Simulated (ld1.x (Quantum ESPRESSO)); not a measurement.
## What one change does to a pseudopotential (neptunium, TM)

| Item | Value |
| --- | --- |
| Element | neptunium |
| Generator | ld1.x (Quantum ESPRESSO) 7.5 |
| Type | norm-conserving Troullier–Martins (Kleinman–Bylander form) |
| Functional | PBE |
| Relativity | scalar-relativistic |
| Frozen core | [Xe] 4f14 5d10 6s2 |
| Valence charge | 13 |
| Reference configuration | 5f4 6p6 6d1 7s2 7p0 |
| Partial waves | 6p (bound): rc 1.70 bohr; 6d (bound): rc 3.00 bohr; 5f (bound): rc 1.75 bohr; 7s (bound): rc 2.80 bohr |
| Local potential | the s channel |
| Core correction | a·sin(br)/r model core, default radius (core density twice the valence density) |

Change: all radii but the core radius scaled by about 1.10 (s 3.08, p 1.86, d 3.30, f 1.92 bohr).

Cutoffs: the cutoffs (Ry, on a coarse ladder) from which the occupation-weighted sum of valence levels, in a spherical-Bessel basis at the reference potential, stays within 10 and 1 mRy of its value at 400 Ry; they do not see the model core or the augmentation charge, which bear on the density cutoff. Errors are all-electron minus pseudo energies relative to the spin-unpolarised reference configuration.

Problem. What does the change do?

Solution. The potential gets neither clearly harder nor softer (90 Ry and 100 Ry → 80 Ry and 100 Ry); the f channel sets the loose cutoff, while the largest relative change is in s, which becomes softer; of the 7 tests that both files solve, the error grows in 5 and shrinks in 0 by more than 15 % and 0.3 meV (median size 60.6 → 60.2 meV); neither file shows a bound ghost. More of the atom is replaced by a form fitted at one configuration, so other configurations suffer.

| quantity | base | changed |
| --- | --- | --- |
| cutoff, loose | 90 Ry | 80 Ry |
| cutoff, tight | 100 Ry | 100 Ry |
| loose cutoff by channel (10 mRy a level) | p 25 Ry, d 8 Ry, f 80 Ry, s 8 Ry | p 25 Ry, d 8 Ry, f 80 Ry, s 6 Ry |
| bound ghosts | none | none |
| error for 5f4 6p6 6d1 7s1 7p0, meV [ΔE 6.82 eV] | -4.8 | -7.3 |
| error for 5f4 6p6 6d1 7s0 7p0, meV [ΔE 19.07 eV] | -29 | -37 |
| error for 5f4 6p6 6d0 7s0 7p0, meV [ΔE 37.42 eV] | -61 | -60 |
| error for 5f3 6p6 6d2 7s1 7p0, meV [ΔE 10.53 eV] | -179 | -174 |
| error for 5f4 6p6 6d2 7s1 7p0, meV [ΔE 2.11 eV] | -9.9 | -13 |
| error for 5f4 6p6 6d0 7s2 7p1, meV [ΔE 1.56 eV] | -272 | -320 |
| error for 5f4 6p6 6d1 7s0 7p1, meV [ΔE 10.94 eV] | -410 | -478 |

Of two timed runs behind this, the shorter took 1.9 s of wall time and the longer 2 s, on one thread (processor not recorded).
